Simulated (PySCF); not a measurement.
The PySCF input:
```python
from pyscf import gto, scf, dft

mol = gto.Mole()
mol.atom = '''
    C    -1.58653669   -1.67341678   -0.04140791
    C    -1.34537402   -0.72196369   -1.21697968
    C    -1.99700989    0.63991802   -0.95999658
    C     0.12165239   -0.58443350   -1.52617318
    C     1.09892482   -0.11158794   -0.77207513
    Br    0.94228553    0.56176991    0.99367536
    H    -2.65412512   -1.83668796    0.08512234
    H    -1.10938495   -2.63400708   -0.22506364
    H    -1.19449334   -1.26258740    0.88389606
    H    -1.82056420   -1.15801812   -2.10278101
    H    -1.61277262    1.09474069   -0.05216165
    H    -3.07178552    0.51715228   -0.84955039
    H    -1.81002576    1.31464720   -1.79301182
    H     0.42248460   -0.92206849   -2.51088632
    H     2.12073363   -0.06621470   -1.11440639
'''
mol.basis = 'def2-sv(p)'
mol.verbose = 4
mol.max_memory = 1800
mol.build()

mf = dft.RKS(mol)
mf.xc = 'pbe'
mf = mf.density_fit(auxbasis='def2-universal-jkfit')
mf.kernel()
```

Question: Predict the Mulliken (on the basis functions themselves) charges in atom order from DF-PBE/def2-SV(P) run with PySCF.

Answer: C1 -0.25, C2 -0.13, C3 -0.25, C4 -0.07, C5 -0.16, Br6 -0.05, H7 0.10, H8 0.10, H9 0.11, H10 0.07, H11 0.11, H12 0.10, H13 0.10, H14 0.08, H15 0.12

Question: Give the dipole moment at the level DF-PBE/def2-SV(P).

Answer: 1.32 D

Question: What nuclear repulsion energy does DF-PBE/def2-SV(P) give?

Answer: 407.9834 Eh

Question: Predict the number of basis functions from DF-PBE/def2-SV(P).

Answer: 120

Question: Roughly what does it cost on one core?

Answer: around 16 core-seconds (rough).
